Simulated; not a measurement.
The terbium ion Tb12+, 53 electrons, occupied as [Kr] 4d10 4f5 5s2 (the NIST ground configuration). Method: scalar-relativistic Kohn-Sham, r2SCAN, spin-polarised, spherical densities, finite nucleus; open shells are filled with parallel spins first (spin-orbit coupling, left out, can overturn this in heavy ions); meta-GGA in the generalised Kohn-Sham scheme; Fermi nuclear charge, rms radius 5.06 fm; computed with a radial shooting solver on a logarithmic mesh with Libxc functionals.

Normalised radial functions P(r) = r R(r), r in bohr:

```
   r/bohr * 4d up, o 5s down (the largest magnitude, 1.42, reaches the edge; | marks zero, & curves that meet)
0.0007715                             *o
 0.001013                             *o
 0.001319                             *o
 0.001731                             * o
 0.002272                             * o
 0.002982                             * o
 0.003883                             *  o
 0.005097                             *  o
  0.00669                             *   o
 0.008711                             *   o
  0.01143                             *   o
  0.01501                             *  o
   0.0197                             |*o
  0.02565                             o*
  0.03367                           o | *
   0.0442                        o    |   *
  0.05755                       o     |     *
  0.07554                        o    |         *
  0.09915                            o|            *
   0.1301                             |    o          *
   0.1695                             |        o    *
   0.2224                             |     o*
    0.292                       *  o  |
   0.3802          *      o           |
    0.499  *                o         |
    0.655    *                        |  o
   0.8597             *               |                o
    1.119                     *       |                     o
    1.469                           * |              o
    1.929                             *     o
    2.511                             *o
    3.297                             &
```

4d up: eigenvalue -377.77 eV, 1 radial node at r = 0.261 bohr, <r> = 0.602 bohr, 90 % of the charge inside 0.895 bohr. 5s down: eigenvalue -235.16 eV, 4 radial nodes at r = 0.0261, 0.103, 0.269, 0.627 bohr, <r> = 1.13 bohr, 90 % of the charge inside 1.59 bohr.

The calculation behind this took 0.27 s of wall time on one thread of Arm Neoverse N1. The host was shared, so the time is rough.
